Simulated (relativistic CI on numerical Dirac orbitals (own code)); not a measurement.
What each ingredient does to the levels of Es IX

Base calculation: Dirac-Coulomb-Breit CI, KLI orbitals optimised for each configuration, a model potential for QED, unscaled Slater integrals.

Configurations in the expansion (outside the closed core [Xe] 4f14 5d10): 5f⁵6s²6p⁶, 5f⁷6s²6p⁴, 5f⁴6s²6p⁶6d, 5f⁷6s6p⁵, 5f⁴6s²6p⁶7s, 5f³6s²6p⁶7s². Levels of other configurations are missing.

Variants: (1) only the first 3 configurations. Shifts of the energy above 5f⁷6s²6p⁴ ¹⁰P°11/2, in cm⁻¹, for the lowest level and the first level of each name with at least 55 % of one term (blank where a level changes its place among those of its configuration and J or its character, or is not in the variant):

```tsv
Level	Base	Δ(1)
5f⁷6s²6p⁴ ¹⁰P°11/2	0.0	0.0
5f⁵6s²6p⁶ ⁶H°7/2	11566.4	+0.4
5f⁵6s²6p⁶ ⁶F°3/2	18319.6	+0.5
5f⁵6s²6p⁶ ⁶H°9/2	18614.0	+0.3
5f⁵6s²6p⁶ ⁶F°1/2	19575.0	+0.3
5f⁵6s²6p⁶ ⁶H°11/2	23914.4	+0.3
5f⁵6s²6p⁶ ⁶F°9/2	31350.1	+0.3
5f⁵6s²6p⁶ ⁴F°3/2	37044.7	+0.7
5f⁷6s²6p⁴ ⁸K°21/2	43082.6	0.0
5f⁵6s²6p⁶ ⁴M°17/2	43684.3	+0.1
5f⁵6s²6p⁶ ²P°1/2	43981.9	+0.7
```

At this charge configurations can still be misplaced by up to about 7 % of their energy. Terms inside the open d or f shell come out 10 to 20 % too wide with unscaled integrals. Levels and lines within the n = 5 or 6 shells can be off by up to 10 % or somewhat more, and those that change n by about 2 %, since core polarisation is missing. Levels that differ in their count of f electrons can be misplaced by several ten thousand cm⁻¹, since the correlation energy of f electrons is missing or only estimated; rates across such gaps can be off by orders of magnitude. The computed lowest level isn't the tabulated ground level, which NIST ASD gives as 5f5 6H°5/2.

Ionisation energy from the two ground configurations alone: base 136.197 eV. The NIST ASD value (theoretical) is 137 eV.

LS names give the leading component of a level, which can be under half, so a name can repeat, a term be missing and a line seem to break the LS rules.

Cost: of two timed runs behind this, the shorter needed 25 s of wall time and the longer 41 s, on one thread (processor not recorded).
